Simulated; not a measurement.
`CO[SiH](O)S` → `O[SiH2]S` + `C=O`  (β-hydride elimination)

Computed with an electronic-structure code on PBE0-D4/def2-TZVP structures; ΔE is electronic, products minus reactants. CCSD(T)/CBS is the MP2 limit (def2-TZVPP, def2-QZVPP) plus CCSD(T) − MP2 in def2-TZVPP, frozen cores. This one scheme is used for every species. DFT in def2-TZVPP. Each species was taken in one conformer, which may not be the lowest.

`CO[SiH](O)S`:

Z-matrix (Å, degrees):
```
C
O 1 1.411
H 1 1.091 2 108.1
H 1 1.095 2 111.4 3 119.2
H 1 1.095 2 111.1 3 -119.4
Si 2 1.636 1 124.1 3 178.7
S 6 2.124 2 113.6 1 -59.7
O 6 1.632 2 105.5 1 179.8
H 6 1.482 2 110.4 1 57.2
H 7 1.345 6 93.6 2 -64.3
H 8 0.960 6 115.7 2 -22.2
```

`O[SiH2]S`:

```xyz
7

O    -0.544    1.293    0.539
Si   -0.423   -0.299    0.154
S     1.501   -0.849   -0.586
H     0.131    1.658    1.113
H    -0.592   -1.185    1.333
H    -1.479   -0.518   -0.856
H     1.407   -0.100   -1.698
```

`C=O`:

```xyz
4

C    -0.001    0.004    0.002
O     0.291   -1.077   -0.415
H    -1.009    0.441   -0.151
H     0.719    0.632    0.564
```

Q: Is it downhill or uphill in electronic energy at CCSD(T)/CBS, and by how much? (Estimate.)

A: The calculation gave: Uphill: ΔE = +52.0 kcal/mol.

Q: What do these levels give: PBE, CCSD(T)/def2-TZVPP, HF/def2-QZVPP, MP2/def2-QZVPP, SCS-MP2/def2-QZVPP, CCSD/CBS(def2)? (Best estimate.)

A: Computed: PBE 47.3, CCSD(T)/def2-TZVPP 50.4, HF/def2-QZVPP 47.1, MP2/def2-QZVPP 53.7, SCS-MP2/def2-QZVPP 50.6, CCSD/CBS(def2) 52.3 kcal/mol.

Largest T1 diagnostic among the species: 0.015.

In def2-TZVPP, CCSD(T) changes the Hartree–Fock value by +3.4 kcal/mol (the triples alone add −0.2 kcal/mol) and MP2 changes it by +5.7 kcal/mol. From PBE to PBE0 (25 % exact exchange), in def2-TZVPP and without D4, ΔE moves by +4.1 kcal/mol.

Wall-clock times of runs on species here (4 to 11 atoms): PBE0-D4/def2-TZVPP single point (3 runs), 0.35 to 4.7 s each on 2 to 4 threads; MP2/def2-QZVPP single point (2 runs), 23 to 25 s each on 2 to 4 threads; PBE0-D4/def2-TZVP relaxation (3 runs), 4.1 s to 2.1 min each on 2 to 4 threads; PBE0-D4/def2-TZVP vibrational analysis (2 runs), 4 s to 1.9 min each on 2 threads. They ran on AMD EPYC 7571 or Arm Neoverse V1 (where recorded). Some hosts were shared with other jobs. The program was a development build.
